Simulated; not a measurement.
Results at the PBE0-D4/def2-TZVP geometry: LUMO energy (PBE/def2-TZVPP) -0.89 eV; size of the dipole moment (PBE/def2-TZVPP) 1.81 D; HOMO energy (B3LYP/def2-TZVPP) -6.78 eV.

Each molecule was computed in one conformer, which needn't be the lowest.

Problem. Which molecule gave them?
A. `S=C[SiH2]Br`
B. `C=NB(F)F`
C. `[SiH3]N[SiH2][SeH]`
D. `C[Si](C)(F)BF`

Solution. C. The others give `C[Si](C)(F)BF`: -2.63, 1.34, -7.52; `C=NB(F)F`: -2.52, 2.70, -7.75; `S=C[SiH2]Br`: -4.11, 0.25, -6.65.

B3LYP here is the variant with VWN-RPA as its local correlation; programs differ in this.

Wall times of runs on species here: PBE0-D4/def2-TZVP vibrational analysis (2 runs), 74 s to 3 min each. They ran on 2 threads of Arm Neoverse V1 or Arm Neoverse V2. Shared hosts; development build.
